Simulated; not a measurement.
System: CH₃Cd, charge 0, multiplicity 2. SMILES of the parent species: [Cd][CH3]
Geometry: optimised at B3LYP-D3(BJ)/def2-TZVP.

Wanted: atomisation energy, in kcal/mol. Set-up: spin-orbit terms left out; six Cartesian d functions in 6-31G* and its kin unless marked 5d; atomisation electronic, to ground-state atoms; def2 sets with scalar-relativistic core potentials past Kr; open shells spin-unrestricted; LANL2DZ with its own core potentials from Na on; dispersion terms only where a functional's name holds one. First-principles rows: single points at B3LYP-D3(BJ) geometries. The spin state of an ion or metal species was assumed, not searched.

```csv
species,coefficient,"E at B3LYP/6-31G* with LANL2DZ past Ar, Eh","E at PBE/def2-TZVPD, Eh"
"[CH3][Cd] (CH3Cd) as doublet, charge 0",-1,-87.92898,-207.59549
C atom,+1,-37.84628,-37.79605
Cd atom,+1,-48.07965,-167.78889
H atom,+3,-0.50027,-0.49962
```

 1 Eh = 627.5095 kcal/mol.

**Question.** Work the quantity out at each level.

**Answer.** 
- B3LYP/6-31G* with LANL2DZ past Ar: the sum of coefficient times E is 0.50224 Eh, or 315.16 kcal/mol. Result: 315.2 kcal/mol.
- PBE/def2-TZVPD: the sum of coefficient times E is 0.51169 Eh, or 321.09 kcal/mol. Result: 321.1 kcal/mol.
